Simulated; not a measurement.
Reactions of `[NH2][InH][NH2]`.

Gas-phase electronic energies from the program, PBE0-D4/def2-TZVP geometries. CBS: MP2 limit from def2 TZ/QZ plus the TZ coupled-cluster correction, frozen cores. Double bonds are as drawn, so ΔE can hold a change between cis and trans. def2 core potentials past Kr. For Br, Cd, Ge, In, Na, Ti outer-core shells are correlated without core-valence functions, which leaves a few kJ/mol of doubt a bond. Scalar relativity is left out up to krypton. Each species was taken in one conformer, which may not be the lowest.

```json
{"reaction": "`[NH2][InH][NH2]` + `[Na][Br]` → `[NH2][InH][Br]` + `[NH2][Na]`", "HF/CBS(def2) (kJ/mol)": "126", "CCSD(T)/CBS(def2) (kJ/mol)": "107"}
{"reaction": "`[NH2][InH][NH2]` + `N[CH2][GeH]([OH])[F]` → `N[CH2][InH][NH2]` + `[NH2][GeH]([OH])[F]`", "HF/CBS(def2) (kJ/mol)": "11", "CCSD(T)/CBS(def2) (kJ/mol)": "10"}
{"reaction": "`[NH2][InH][NH2]` + `CC/C(O)=C/F` → `C[CH2][InH][NH2]` + `N/C(O)=C\\F`", "HF/CBS(def2) (kJ/mol)": "70", "CCSD(T)/CBS(def2) (kJ/mol)": "68"}
{"reaction": "`[NH2][InH][NH2]` + `NBCN` → `N[CH2][InH][NH2]` + `NBN`", "HF/CBS(def2) (kJ/mol)": "-47", "CCSD(T)/CBS(def2) (kJ/mol)": "-51"}
{"reaction": "`[NH2][InH][NH2]` + `CC(C)[O][Cd][OH]` → `[NH2][InH][OH]` + `CC(C)[O][Cd][NH2]`", "HF/CBS(def2) (kJ/mol)": "-4", "CCSD(T)/CBS(def2) (kJ/mol)": "-13"}
{"reaction": "`[NH2][InH][NH2]` + `CBBC` → `CB[BH][InH][NH2]` + CH₃NH₂", "HF/CBS(def2) (kJ/mol)": "86", "CCSD(T)/CBS(def2) (kJ/mol)": "79"}
{"reaction": "`[NH2][InH][NH2]` + `[Cl][Ti]([Cl])([Cl])[Cl]` → `[NH2][InH][Cl]` + `[NH2][Ti]([Cl])([Cl])[Cl]`", "HF/CBS(def2) (kJ/mol)": "-75", "CCSD(T)/CBS(def2) (kJ/mol)": "-49"}
{"reaction": "`[NH2][InH][NH2]` + `C[SiH2]BCl` → `[NH2][In]([NH2])[Cl]` + `B[SiH2]C`", "HF/CBS(def2) (kJ/mol)": "-39", "CCSD(T)/CBS(def2) (kJ/mol)": "-18"}
{"reaction": "`[NH2][InH][NH2]` + `[CH3][GeH2][CH3]` → `[NH2][InH2]` + `[CH3][GeH2][CH2]N`", "HF/CBS(def2) (kJ/mol)": "98", "CCSD(T)/CBS(def2) (kJ/mol)": "108"}
{"reaction": "`[NH2][InH][NH2]` + `C[SiH2]S[SiH3]` → `[NH2][InH2]` + `NC[SiH2]S[SiH3]`", "HF/CBS(def2) (kJ/mol)": "105", "CCSD(T)/CBS(def2) (kJ/mol)": "110"}
```

Largest T1 diagnostic: 0.025, for `[Cl][Ti]([Cl])([Cl])[Cl]`.

Wall times of runs on species here (2 to 15 atoms): PBE0-D4/def2-TZVP relaxation (29 runs), 2.9 to 75 s each on 2 to 4 threads, plus one NVIDIA H100 GPU for 3 of the runs; PBE0-D4/def2-TZVP vibrational analysis (25 runs), 9 s to 4.2 min each on 2 to 4 threads, plus one NVIDIA H100 GPU for 2 of the runs. They ran on various AMD EPYC, Arm Neoverse and Intel Xeon processors (where recorded). Some hosts and some GPUs were shared, and the program was a development build.
